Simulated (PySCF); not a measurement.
NP, SMILES N#P. Heavy atoms are numbered as in [N:1]#[P:2].

The structure is a stationary point at r2SCAN-D4/def2-TZVPD.

Method: ωB97X/def2-TZVPD run with PySCF.

Mulliken values depend strongly on the basis, most of all with diffuse functions as here. Atomic charges (e), one atom of each kind:

| atom | Mulliken | meta-Löwdin | IAO |
|---|---|---|---|
| N1 | -0.25 | -0.45 | -0.54 |
| P2 | 0.25 | 0.45 | 0.54 |
